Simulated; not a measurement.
Reactions of `C[CH2][Zn][OH]`.

Gas-phase electronic energies from the program, PBE0-D4/def2-TZVP geometries. CBS: MP2 limit from def2 TZ/QZ plus the TZ coupled-cluster correction, frozen cores. This one scheme is used for every species, atoms too. For atomizations the MP2-based limit and the directly extrapolated one differ by several kJ/mol either way, and by 10 to 25 for some Ge, Se and Sn compounds, so smaller differences from it don't rank the levels. Functionals use def2-TZVPP. B3LYP here is the variant with VWN-RPA as its local correlation; programs differ in this. Open shells (•) are unrestricted, without spin–orbit coupling. Spin–orbit coupling would lower the free atoms: a little for C, O. Bonds to Br, Ga, Zn are less sure, by a few kJ/mol each and by 10 to 20 or more in all where they break to atoms, as the def2 sets lack core-valence functions. Scalar relativity is left out up to krypton. One conformer a species, not always the lowest.

```
                                                                       reaction  HF/CBS(def2) (eV)  B3LYP-D4 (eV)  ωB97X-V (eV)  PBE0-D4 (eV)  CCSD(T)/CBS(def2) (eV)
                                `C[CH2][Zn][OH]` → 2 C• + 6 H• + O• + Zn (atom)              26.09          35.64         35.93         35.84                   35.92
                      `C[CH2][Zn][OH]` + `O[SiH3]` → `[OH][Zn][O][SiH3]` + `CC`              -1.17          -0.81         -0.85         -0.75                   -0.85
                               `C[CH2][Zn][OH]` + CH₄ → `C[CH2][Zn][CH3]` + H₂O               0.88           0.78          0.77          0.69                    0.74
                               `C[CH2][Zn][OH]` + CH₃SH → `C[S][Zn][OH]` + `CC`              -1.31          -1.08         -1.08         -1.10                   -1.11
                                `C[CH2][Zn][OH]` + H₂S → `C[CH2][Zn][SH]` + H₂O              -0.59          -0.52         -0.52         -0.62                   -0.57
                               `C[CH2][Zn][OH]` + HCl → `[OH][Zn][CH2]Cl` + CH₄               0.02           0.06          0.08          0.10                    0.10
                       `C[CH2][Zn][OH]` + `C=C=CS` → `[OH][Zn][SH]` + `C=C=CCC`              -1.70          -1.30         -1.38         -1.34                   -1.41
                               `C[CH2][Zn][OH]` + BH₃ → `[BH2][Zn][CH2]C` + H₂O               0.89           0.77          0.77          0.65                    0.76
                               `C[CH2][Zn][OH]` + HBr → `[OH][Zn][CH2]Br` + CH₄              -0.09          -0.06         -0.03         -0.02                   -0.05
`C[CH2][Zn][OH]` + `C[O][Ga]([F])[Cl]` → `C[CH2][Zn][F]` + `C[O][Ga]([OH])[Cl]`              -0.24          -0.22         -0.21         -0.22                   -0.24
```

Largest T1 diagnostic: 0.017, for Zn (atom).

Wall-clock times of runs on species here (2 to 13 atoms): CCSD(T)/def2-TZVPP single point (13 runs), 0.25 s to 3 min each on 2 to 4 threads, plus one NVIDIA H100 GPU for one of the runs; PBE0-D4/def2-TZVPP single point (23 runs), 0.2 to 11 s each on 2 to 4 threads; B3LYP-D4/def2-TZVPP single point (23 runs), 0.25 to 16 s each on 2 to 4 threads; wB97X-V/def2-TZVPP single point (23 runs), 0.45 to 20 s each on 2 to 4 threads; PBE0-D4/def2-TZVP relaxation (23 runs), 0.6 s to 4.5 min each on 2 to 4 threads, plus one NVIDIA H100 GPU for 2 of the runs; PBE0-D4/def2-TZVP vibrational analysis (20 runs), 0.8 s to 7.7 min each on 2 to 4 threads, plus one NVIDIA H100 GPU for one of the runs. They ran on various AMD EPYC, Arm Neoverse and Intel Xeon processors (where recorded). Some hosts and some GPUs were shared with other jobs. The program was a development build.
